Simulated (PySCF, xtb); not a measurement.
C2H3BF2O, SMILES CC(=O)B(F)F.

GFN2-xTB run with xtb at its own geometry gives an orbital gap of 3.23 eV and a dipole moment of 2.80 D.

The structure is a stationary point at ωB97X-D3(BJ)/def2-SVP. This is a generated structure with no PubChem entry under its InChIKey; it may be hypothetical. One conformer was computed; it need not be the lowest.

Problem. What does ωB97X/def2-TZVP in PySCF give? (An estimate is asked for; the answer gives what the named calculation found.)

Solution. gap 10.05 eV (levels -10.03 and 0.02 eV), dipole 2.52 D.
